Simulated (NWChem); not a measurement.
System: CH$_{4}$N$_{2}$S cation, doublet; SMILES of the neutral closed-shell parent C(N)(N)=S

```xyz
8

N      0.0077     1.1690    -1.0331
C      0.0000     0.0000    -0.3866
N     -0.0077    -1.1690    -1.0331
S      0.0000     0.0000     1.3523
H      0.2381     1.2380    -2.0305
H     -0.1842     2.0404    -0.5308
H     -0.2380    -1.2380    -2.0305
H      0.1842    -2.0404    -0.5308
```
Atoms are numbered in this order, from 1.

Level: PBE-D3(BJ)/def2-SVP, spin-unrestricted (NWChem), optimised geometry, unscaled harmonic frequencies. The spin multiplicity was typed, not searched, and may not be the lowest.

Question: List the harmonic frequencies with IR intensities, and the thermochemistry.

Answer: 
| frequency (cm⁻¹) | IR intensity (km/mol) |
|---|---|
| 282 | 3.1 |
| 429 | 0.1 |
| 450 | 5.1 |
| 485 | 106.9 |
| 504 | 24.3 |
| 555 | 291.2 |
| 643 | 1.3 |
| 700 | 6.1 |
| 1011 | 0.4 |
| 1051 | 0.9 |
| 1369 | 57.5 |
| 1486 | 12.4 |
| 1570 | 45.6 |
| 1625 | 286.3 |
| 3449 | 273.4 |
| 3461 | 142.4 |
| 3578 | 123.8 |
| 3579 | 142.3 |

```json
{
  "zero_point_energy": "37.5 kcal/mol",
  "thermal correction to the enthalpy at 298.15 K (with zero-point energy)": "41.1 kcal/mol",
  "heat capacity Cv": "16.8 cal/(mol K)",
  "entropy at 298.15 K and 1 atm (symmetry number 2, electronic part: spin degeneracy alone)": "69.8 cal/(mol K)"
}
```

Rigid rotor and harmonic oscillator.
